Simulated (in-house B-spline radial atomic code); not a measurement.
Atomic self-consistent-field run: the californium ion Cf²⁺. Method: scalar-relativistic (X2C) AM05, spin-polarised, spherical fractional occupations, Fermi nucleus of rms radius 5.84348 fm. Calculated with an all-electron radial atomic-structure program (B-spline basis).

Command:
```bash
python run_scf.py task.json out
```
Settings (nuclear radius in fm, mass in u):
```
Z                98
configuration    [Rn] 5f10
hamiltonian      x2c
method           am05
spin_polarised   True
nucleus          fermi
rms_radius       5.84348
atomic_mass      251.07959
speed_of_light   137.035999084
```

Output (hartree, bohr):
```
 radial grid: 80 intervals, B-splines of order 8, outer radius 60 bohr

 iter        energy (Eh)    residual
    1      -32911.630064    1.89e+00
    2      -32923.350318    8.43e-01
    3      -32938.143861    1.73e-01
    4      -32938.934252    5.58e-02
    5      -32939.014784    3.44e-02
    6      -32939.037352    8.17e-03
    7      -32939.037281    6.64e-03
    8      -32939.039279    6.85e-04
    9      -32939.039299    1.43e-05
   10      -32939.039299    5.98e-07

 total energy                    -32939.03930
 kinetic                           41860.2140
 electron-nucleus                 -86452.4707
 Hartree                           12184.5467
 exchange-correlation               -531.3293

 orbital      occ     eigenvalue          <r>       <r^2>       <1/r>       r_max
 1s up      1.000     -4951.1533     0.011424  0.00019121     162.764    0.006105
 1s down    1.000     -4951.1533     0.011424  0.00019121     162.764    0.006105
 2s up      1.000      -948.8598    0.0509197  0.00315004     39.3782     0.04349
 2s down    1.000      -948.8588    0.0509195  0.00315002     39.3783     0.04349
 2p up      3.000      -778.1342    0.0484091   0.0028947     27.0225     0.03709
 2p down    3.000      -778.1332     0.048409  0.00289468     27.0225     0.03709
 3s up      1.000      -244.7663     0.133662   0.0206211     13.7127      0.1245
 3s down    1.000      -244.7478     0.133659     0.02062     13.7133      0.1245
 3p up      3.000      -197.8461     0.138684   0.0224485     10.5023      0.1279
 3p down    3.000      -197.8269      0.13868   0.0224473     10.5027      0.1279
 3d up      5.000      -157.5769     0.127742   0.0190746      9.3754      0.1053
 3d down    5.000      -157.5612     0.127736    0.019073     9.37582      0.1053
 4s up      1.000       -64.9355     0.288972   0.0944569     5.74464      0.2765
 4s down    1.000       -64.9223      0.28898   0.0944596     5.74407      0.2765
 4p up      3.000       -49.5365     0.312413     0.11101     4.63444      0.2969
 4p down    3.000       -49.5244     0.312403    0.110997      4.6343      0.2969
 4d up      5.000       -34.4032     0.324933    0.121494     4.09494       0.301
 4d down    5.000       -34.3899     0.324892    0.121453      4.0951       0.301
 5s up      1.000       -15.2038     0.590443    0.390058     2.55122       0.565
 5s down    1.000       -15.1465     0.589734    0.389136     2.55566      0.5646
 5p up      3.000       -10.2571     0.664734    0.496331     2.09035      0.6279
 5p down    3.000       -10.1864     0.663771    0.494949     2.09444      0.6272
 4f up      7.000       -19.3926     0.316037    0.116202     3.73842      0.2577
 4f down    7.000       -19.3736     0.315967    0.116128     3.73872      0.2578
 5d up      5.000        -5.1756     0.775062    0.682603     1.72399      0.7057
 5d down    5.000        -5.0930     0.774004    0.681034     1.72751      0.7046
 6s up      1.000        -2.6079      1.30279     1.89767     1.04718       1.189
 6s down    1.000        -2.5324      1.31047     1.92123      1.0397       1.192
 6p up      3.000        -1.4494      1.62758     2.98312    0.797924       1.434
 6p down    3.000        -1.3948      1.64677     3.05675    0.787094       1.444
 5f up      7.000        -0.7031      1.17247     1.69494     1.14543       0.874
 5f down    3.000        -0.6240      1.19932     1.79575     1.13001      0.8734

 Slater integrals (Eh)
   F0(6p up,6p up)               0.553266
   F2(6p up,6p up)               0.301775
   F0(6p up,6p down)             0.550092
   F2(6p up,6p down)             0.299930
   F0(6p up,5f up)               0.623103
   F2(6p up,5f up)               0.274209
   G2(6p up,5f up)               0.183355
   G4(6p up,5f up)               0.134178
   F0(6p up,5f down)             0.618968
   F2(6p up,5f down)             0.273226
   F0(6p down,6p down)           0.546978
   F2(6p down,6p down)           0.298169
   F0(6p down,5f up)             0.618110
   F2(6p down,5f up)             0.270611
   F0(6p down,5f down)           0.614060
   F2(6p down,5f down)           0.269726
   G2(6p down,5f down)           0.182914
   G4(6p down,5f down)           0.133020
   F0(5f up,5f up)               0.781420
   F2(5f up,5f up)               0.382489
   F4(5f up,5f up)               0.248090
   F6(5f up,5f up)               0.181587
   F0(5f up,5f down)             0.773989
   F2(5f up,5f down)             0.377233
   (list cut)
```

Run time, properties included: 0.55 s on 1 thread of Arm Neoverse V1 (shared host).

One-electron X2C: radii and densities carry no picture-change correction, so inner-shell <1/r> comes out high (for 1s by about 2 % at Z = 33, 5 % at 54, 10 % at 75, 30 % at 118) and <r> low.
